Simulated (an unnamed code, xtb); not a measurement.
## Two isomers of C6H14S

Structure I: `CC(C)C(C)(C)S`, a singlet. Structure II: `CC(C)CCCS`, a singlet. Both are isolated molecules in the gas phase, relaxed with PBE-D3(BJ)/def2-SVP; each stands in its lowest conformer found.

I (Å):

```xyz
21

C    -1.7803    0.3948    1.3403
C    -1.2843   -0.2521    0.0408
C    -2.3855   -0.1859   -1.0253
C     0.0926    0.3068   -0.4451
C     1.1408    0.2472    0.6789
C     0.6184   -0.4743   -1.6571
S    -0.0154    2.1225   -0.8830
H    -1.1028    0.2080    2.1956
H    -1.8746    1.4927    1.2083
H    -2.7770   -0.0049    1.6152
H    -1.0847   -1.3305    0.2497
H    -3.3088   -0.6745   -0.6549
H    -2.6401    0.8688   -1.2588
H    -2.1021   -0.6909   -1.9695
H     0.8884    0.9144    1.5254
H     1.2108   -0.7894    1.0704
H     2.1383    0.5422    0.2984
H    -0.0597   -0.4054   -2.5298
H     0.7277   -1.5498   -1.3982
H     1.6083   -0.0881   -1.9683
H    -0.7023    1.9648   -2.0487
```

II (Å):

```xyz
21

C    -2.0592    2.1456   -2.0612
C    -1.2168    0.8692   -1.9464
C     0.0848    0.9964   -2.7476
C    -0.9628    0.5306   -0.4637
C    -0.1549   -0.7455   -0.1828
C    -0.8088   -2.0208   -0.7149
S     0.1512   -3.5523   -0.3998
H    -2.2990    2.3810   -3.1182
H    -1.5140    3.0174   -1.6399
H    -3.0168    2.0531   -1.5085
H    -1.8113    0.0385   -2.3919
H     0.6697    0.0546   -2.7541
H     0.7347    1.7904   -2.3208
H    -0.1209    1.2658   -3.8036
H    -1.9453    0.4597    0.0548
H    -0.4364    1.3914    0.0069
H    -0.0182   -0.8468    0.9158
H     0.8695   -0.6659   -0.6040
H    -0.8984   -1.9927   -1.8207
H    -1.8396   -2.1388   -0.3183
H     0.1128   -3.4733    0.9607
```

Quicker runs give these differences E(II) − E(I): GFN2-xTB +1.6 kcal/mol; HF/STO-3G −3.9 kcal/mol (at GFN2-xTB geometries); r2SCAN-D4/def2-SVP +3.2 kcal/mol (at GFN2-xTB geometries).

Question: Which of the two would you expect CCSD(T)/def2-SVP + ΔMP2/def2-TZVPP electronic energies to favour?

Answer: Structure I; the calculation gives E(II) − E(I) = +3.3 kcal/mol.

The same difference at several levels:

```csv
level,geometry,E(II) − E(I) (kcal/mol),departure from the last row (kcal/mol),"job, with rough time for the two"
GFN2-xTB,GFN2-xTB,+1.6,−1.6,optimisation
HF/STO-3G,GFN2-xTB,−3.9,−7.2,"single point, 0.54 s"
r2SCAN-D4/def2-SVP,GFN2-xTB,+3.2,0.0,"single point, 3.6 s"
PBE-D3(BJ)/def2-SVP,PBE-D3(BJ)/def2-SVP,+2.5,−0.7,"optimisation, 20 s"
HF/def2-SVP,PBE-D3(BJ)/def2-SVP,−2.0,−5.3,part of the CCSD(T) run
MP2/def2-SVP,PBE-D3(BJ)/def2-SVP,+4.7,+1.4,part of the CCSD(T) run
CCSD(T)/def2-SVP,PBE-D3(BJ)/def2-SVP,+3.6,+0.3,single point
CCSD(T)/def2-SVP + ΔMP2/def2-TZVPP,PBE-D3(BJ)/def2-SVP,+3.3,,"single point, 2.1 min"
```

As drawn, both hold the same kinds of bond in the same numbers. Structure I has 4 methyl groups, II 2.

HF/STO-3G, HF/def2-SVP put the two in the other order. The largest departure from CCSD(T)/def2-SVP + ΔMP2/def2-TZVPP is that of HF/STO-3G, 7.2 kcal/mol. The last row adds to CCSD(T) the change of the MP2 difference between the two basis sets, here −0.3 kcal/mol.

With thermal terms from frequencies at re-optimised GFN2-xTB minima (ideal gas, soft modes damped towards free rotors, one conformer each, 298.15 K, 1 atm): the zero-point term adds +0.6 kcal/mol; ΔH is +3.8 and ΔG +3.2 kcal/mol.

The correlated steps freeze 11 core orbitals. Programs: unnamed code, xtb 6.7.1; the last row on 4 threads of AMD EPYC 7R43 64-Core Processor (Zen 3) on a shared host.

Wall-clock times with 21 atoms in the input: unnamed code (10 runs), 0.26 to 48 s each. They ran on 4 threads of AMD EPYC 7R43 (Zen 3). Each time covers all that its run computed. The machines were shared, so the times are rough. The unnamed code was a development build.
